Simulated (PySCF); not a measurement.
A GIAO shielding run with PySCF 2.14 (density fitting, non-relativistic, gas phase) on SMILES [Cl][Zn-2]([Cl])([Cl])[Cl], [Cl4Zn]2-:

```
$ OMP_NUM_THREADS=1 python probes_run.py task.json out

{"job": {"kind": "nmr", "xc": "wB97X-D", "basis": "pcSseg-2", "pop": false}, "charge": -2, "multiplicity": 1}
Cl    -1.872041    -0.370904    -1.339636
Zn     0.018723    -0.019860    -0.019098
Cl     0.041263     2.193790     0.719224
Cl     1.954328    -0.419394    -1.256056
Cl    -0.050173    -1.488412     1.799076
```

Hardware: 1 thread of an Arm Neoverse V1, shared host.

Q: How large is the calculation?

A: 100 electrons, 245 basis functions and 935 auxiliary functions.

Q: How long does it take, and how much memory does it need?

A: 37 s of wall time, with 12 SCF cycles and 6 response iterations; peak memory 1.1 GiB. Times on a shared host scatter by some tens of per cent.

Q: And these other runs on the same molecule and hardware: GIAO shielding at PBE0/pcSseg-1; GIAO shielding at B3LYP/pcSseg-2; GIAO shielding at B97-D/pcSseg-2; GIAO shielding at BLYP/pcSseg-2; GIAO shielding at BP86/pcSseg-2; GIAO shielding at HF/pcSseg-2?

A: PBE0/pcSseg-1: 141 functions, 12 s; B3LYP/pcSseg-2: 245 functions, 27 s; B97-D/pcSseg-2: 245 functions, 28 s; BLYP/pcSseg-2: 245 functions, 29 s; BP86/pcSseg-2: 245 functions, 29 s; HF/pcSseg-2: 245 functions, 20 s.
